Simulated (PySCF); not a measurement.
# Electron correlation in Sg(90+) (seaborgium, charge +90)

[Ne] 3s2 3p4, high-spin 3P determinant. Calculation: PySCF 2.14, in an even-tempered Gaussian basis (16 s from 36 bohr⁻², ratio 2.5; 13 p from 46 bohr⁻², ratio 2.5; 4 d from 180 bohr⁻², ratio 2.7; 4 f from 270 bohr⁻², ratio 2.7); the spin-free X2C one-electron Hamiltonian (Gaussian nucleus). Frozen: 1s2; 14 electrons correlated; the 18 highest virtual orbitals of each spin left out.

```csv
level,correlation energy (mhartree)
CCSD,-696.95
(T),-0.23
CCSD(T),-697.18
```

Diagnostics: T1 = 9.1e-05, D1 = 0.0004, largest double amplitude 0.008.

**Question.** Is a single reference adequate?

**Answer.** Yes, within this model without spin-orbit coupling: T1 lies below 0.03 and no double amplitude reaches 0.07.

At this charge the one-electron X2C treatment keeps the bare 1/r₁₂, with no two-electron picture change or Breit term. The effect here is smaller than on the frozen 1s shell; and a scalar Hamiltonian misses the large spin-orbit splitting of the p shells, which matters for ns² → np² pairs.

Spin-orbit coupling is strong in this species, so the high-spin LS determinant is a model state.
